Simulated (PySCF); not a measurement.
Two species compared at the same levels of theory.

First species: C4H4Se2.
Bonds: C1–C2 (double), C2–Se3, Se3–C4, C4–C5 (double), C5–Se6, C2–Se6. Hydrogens: H7, H8 on C1; H9 on C4; H10 on C5.

Second species: C5H9NOSi.
SMILES: `CO[SiH2]N1C=CC=C1`

Levels: wB97X-D/def2-SVPD for dipole moment, HOMO energy, LUMO energy, HOMO–LUMO gap, static isotropic polarisability and electronic spatial extent ⟨r²⟩ about the centre of nuclear charge; TDDFT wB97X-D/def2-SVPD for lowest singlet excitation; PBE0-D3(BJ)/def2-SVP for rotational constant A and rotational constant C. Geometries: PBE0-D3(BJ)/def2-SVP. Each structure is a single optimised conformer of the isolated species, non-relativistic unless stated; the electronic structure was computed with PySCF and density fitting.

Dipoles, sizes and rotational constants follow the conformer. The torsions of the flexible species, by atom-mapped SMILES:
- `[CH3:1][O:2][SiH2:3][n:4]1[cH:5][cH:6][cH:7][cH:8]1`: C1–O2–Si3–N4 56°, O2–Si3–N4–C5 71°

```tsv
property	column X	column Y
dipole moment	0.93 D	1.18 D
HOMO energy	-7.25 eV	-8.11 eV
LUMO energy	0.87 eV	1.97 eV
HOMO–LUMO gap	8.12 eV	10.08 eV
lowest singlet excitation	3.53 eV	6.13 eV
static isotropic polarisability	98.7 au	92.1 au
electronic spatial extent ⟨r²⟩ about the centre of nuclear charge	1153 bohr²	1248 bohr²
rotational constant A	2.863 GHz	3.554 GHz
rotational constant C	0.846 GHz	1.032 GHz
```

Question: Which column belongs to which species?

Answer: Column X is the first species and column Y the second. The first has 10 atoms and 96 electrons, the second 17 and 68.

Question: How does each property change from the first species to the second?

Answer: dipole moment +0.25 D; HOMO energy -0.86 eV; LUMO energy +1.10 eV; HOMO–LUMO gap +1.96 eV; lowest singlet excitation +2.60 eV; static isotropic polarisability -6.6 au; electronic spatial extent ⟨r²⟩ about the centre of nuclear charge +95 bohr²; rotational constant A +0.691 GHz; rotational constant C +0.186 GHz.

On the first: No computed singlet falls in the visible range (750 to 380 nm, 1.65 to 3.26 eV); S1 lies 0.27 eV above its blue end. In wavenumbers S1 is 28500 cm⁻¹ (1 eV = 8065.54 cm⁻¹). The calculation is non-relativistic and has no spin–orbit coupling, an omission that weighs most on selenium.

On the second: The principal polarisabilities are 76.6, 90.9 and 108.8 au; their mean is the isotropic value. In wavenumbers S1 is 49400 cm⁻¹ (1 eV = 8065.54 cm⁻¹).

Wall-clock times with 10 to 17 atoms in the input: TDDFT wB97X-D/def2-SVPD (2 runs), 64 s to 2.1 min each; PBE0-D3(BJ)/def2-SVP geometry optimisation (2 runs), 59 s to 8.3 min each. They ran on one thread (processor not recorded). This isn't a like-for-like benchmark.
